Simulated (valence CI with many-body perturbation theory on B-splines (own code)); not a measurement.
**Forbidden lines of Th XXVI**

Computed by configuration interaction combined with many-body perturbation theory (CI+MBPT): five valence electrons over a frozen Dirac-Fock core [Kr] 4d10 4f14, radial functions for each j: 11 s, 11 p, 10 d, 8 f, 5 g, 2 h, with the one-electron correlation potential Σ1, the two-electron term Σ2, the three-electron term Σ3, Breit, model QED; selected CI, second order for the rest, scaled by the run's own slope (own B-spline code, finite nucleus).

No measured spectrum was set against this ion. As an estimate, levels hold to about 250 cm⁻¹ or 0.2 % of their energy and the worst to 1 %, as in measured heavy ions of charge 2 to 7; those with d or f electrons hold less well. The list stops below the first excitations out of the core.

Lines 1 to 12 of 12 in falling wavelength, among levels below 1055000 cm⁻¹, chosen from the decays that carry over 1 % of a level's rate. Wavelengths and rates use the calculated energies, so an error of 2000 cm⁻¹ moves a line at 22.69 nm by 0.45 % and its rate by three times that or more. Electric multipoles are in the length gauge, E1 and E2 with the static RPA response of the core. Weak lines are less certain than strong ones. Lines between different terms over intervals too small for the method are left out, as are lines whose strength nearly cancels.

Levels are named by their leading jj configuration (3d3/2^4 stands for four electrons in 3d with j = 3/2), which in mixed levels can hold well under half, so a name can repeat and another be missing.

| λ vac (nm) | Upper | Lower | Type | A (s⁻¹) | Branch % |
| --- | --- | --- | --- | --- | --- |
| 22.69 | (5s^2 5p1/2 5p3/2^2) J=3/2 | (5s^2 5p1/2^2 5p3/2) J=3/2 | M1 | 1.58e+06 | 97.5 |
| 22.69 | (5s^2 5p1/2 5p3/2^2) J=3/2 | (5s^2 5p1/2^2 5p3/2) J=3/2 | E2 | 4.14e+04 | 2.5 |
| 22.43 | (5s^2 5p3/2^3) J=3/2 | (5s^2 5p1/2 5p3/2^2) J=1/2 | M1 | 4.00e+05 | 11.6 |
| 22.43 | (5s^2 5p3/2^3) J=3/2 | (5s^2 5p1/2 5p3/2^2) J=1/2 | E2 | 5.40e+04 | 1.6 |
| 21.45 | (5s^2 5p1/2 5p3/2^2) J=5/2 | (5s^2 5p1/2^2 5p3/2) J=3/2 | M1 | 2.77e+05 | 62.0 |
| 21.45 | (5s^2 5p1/2 5p3/2^2) J=5/2 | (5s^2 5p1/2^2 5p3/2) J=3/2 | E2 | 1.70e+05 | 38.0 |
| 20.92 | (5s^2 5p3/2^3) J=3/2 | (5s^2 5p1/2 5p3/2^2) J=5/2 | M1 | 4.80e+05 | 13.9 |
| 20.92 | (5s^2 5p3/2^3) J=3/2 | (5s^2 5p1/2 5p3/2^2) J=5/2 | E2 | 3.17e+05 | 9.2 |
| 20.06 | (5s^2 5p1/2 5p3/2^2) J=1/2 | (5s^2 5p1/2^2 5p3/2) J=3/2 | M1 | 1.00e+06 | 85.9 |
| 20.06 | (5s^2 5p1/2 5p3/2^2) J=1/2 | (5s^2 5p1/2^2 5p3/2) J=3/2 | E2 | 1.64e+05 | 14.1 |
| 19.86 | (5s^2 5p3/2^3) J=3/2 | (5s^2 5p1/2 5p3/2^2) J=3/2 | M1 | 2.02e+06 | 58.6 |
| 19.86 | (5s^2 5p3/2^3) J=3/2 | (5s^2 5p1/2 5p3/2^2) J=3/2 | E2 | 7.11e+04 | 2.1 |

Run time: the run behind this needed 2.1 min on one thread of Arm Neoverse V2. The host was shared with other jobs.
